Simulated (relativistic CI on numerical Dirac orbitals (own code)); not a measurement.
**Rg91+: q coefficients and field-shift factors**

Calculated at this level of theory: Dirac-Coulomb-Breit CI, separate exchange-only KLI orbitals for each configuration, derivatives by finite differences, unscaled Slater integrals, QED left out (own radial code, finite nucleus).

CI space (outside the closed core [Ne]): 3s2 3p6 3d2, 3s2 3p5 3d3, 3s2 3p4 3d4, 3s 3p6 3d3, 3s 3p5 3d4, 3s2 3p6 3d 4s, 3s2 3p6 3d 4p, 3s2 3p6 4s2. Levels of other configurations are missing.

With x = (α/α₀)² − 1 an excitation energy changes as ω = ω₀ + qx; K = 2q/ω₀ is the relative enhancement. Terms are leading LS components, so labels can repeat. The field-shift factor is F = δν/δ⟨r²⟩ for the transition from the lowest level.

Lowest level 3s2 3p6 3d2 3F_2.

```csv
Level,ω₀ (cm⁻¹),q (cm⁻¹),F (GHz/fm²)
3s2 3p6 3d2 3P_0,349417,59160,21.9
3s2 3p5 3d3 3D°_2,3908229,508800,754
3s2 3p6 3d2 3F_3,3947198,4.195e+06,1030
3s2 3p5 3d3 3P°_1,4017173,538700,761
3s2 3p5 3d3 3F°_3,4033328,491800,764
3s2 3p5 3d3 3P°_0,4043896,541800,750
3s2 3p6 3d2 3P_2,4088054,4.204e+06,1030
3s2 3p6 3d2 1G_4,4126129,4.175e+06,1040
3s2 3p6 3d2 3P_1,4176757,4.241e+06,1030
3s2 3p5 3d3 5F°_3,7712810,4.676e+06,1800
3s2 3p5 3d3 5G°_4,7781396,4.655e+06,1810
3s2 3p5 3d3 3P°_2,7811258,4.682e+06,1790
3s2 3p5 3d3 3H°_6,7848503,4.577e+06,1820
3s2 3p5 3d3 3G°_5,7871879,4.612e+06,1820
3s2 3p5 3d3 5D°_2,7873119,4.696e+06,1790
3s2 3p5 3d3 5D°_1,7879129,4.7e+06,1760
3s2 3p5 3d3 3H°_4,7901122,4.642e+06,1780
3s2 3p5 3d3 3G°_3,7902211,4.664e+06,1780
3s2 3p5 3d3 5D°_0,7910976,4.696e+06,1770
3s2 3p4 3d4 3P_2,7926205,1.041e+06,1620
3s2 3p5 3d3 3G°_4,7984676,4.645e+06,1790
3s2 3p6 3d2 3F_4,7998197,8.395e+06,2060
3s2 3p5 3d3 3D°_2,8023989,4.683e+06,1780
```

At this charge energies of transitions that change n are usually good to better than 1 %, and those within a shell (Δn = 0) to a few per cent.

Q: Which transition from the lowest level has the largest |K|?

A: 3s2 3p6 3d2 3F_3 at 3947198 cm⁻¹, K = 2.13.
